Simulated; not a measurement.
Reactions of CH$_{3}$BO, SMILES `BC=O`.

Isolated molecules relaxed with PBE0-D4/def2-TZVP; ΔE leaves out vibrations. CCSD(T)/CBS is the MP2 limit (def2-TZVPP, def2-QZVPP) plus CCSD(T) − MP2 in def2-TZVPP, frozen cores. This one scheme is used for every species. Elements past krypton have def2 core potentials. For Br, In, Te outer-core shells are correlated without core-valence functions, which leaves a few kJ/mol of doubt a bond. Scalar relativity is left out up to krypton. One conformer a species, not always the lowest. Close contacts that the SMILES don't draw, and that count in the energies: Br···B 2.50 Å in `B[SiH](Cl)Br`.

Order these by ΔE at CCSD(T)/CBS, lowest first. (An estimate is asked.)
A. `BC=O` + `O[SiH3]` → `O=CB[SiH3]` + H₂O
B. `BC=O` + `N[SiH](Cl)Br` → `B[SiH](Cl)Br` + `NC=O`
C. `BC=O` + `N[SiH2][TeH]` → `O=CB[TeH]` + `N[SiH3]`
D. `BC=O` + `C[B](Cl)[InH2]` → `O=CBCl` + `C[BH][InH2]`
E. `BC=O` + `BC(CF)N=C` → `BC(B)CF` + `C=NC=O`
F. `BC=O` + `N=C(O)Cl` → `BOC(=N)Cl` + `C=O`
G. `BC=O` + `CB(C)O` → `CB(C)OC=O` + BH₃

F (-108.6 kJ/mol), E (-91.7 kJ/mol), C (-16.2 kJ/mol), G (-5.0 kJ/mol), D (+10.8 kJ/mol), B (+41.9 kJ/mol), A (+91.5 kJ/mol).

Largest T1 diagnostic: 0.021, for `BC=O`.

Wall times of runs on species here: PBE0-D4/def2-TZVP vibrational analysis (22 runs), 0.8 s to 3.9 min each. They ran on 2 to 4 threads of various AMD EPYC, Arm Neoverse and Intel Xeon processors (where recorded), plus one NVIDIA H100 GPU for one of the runs. Some shared hosts and GPUs; development build.
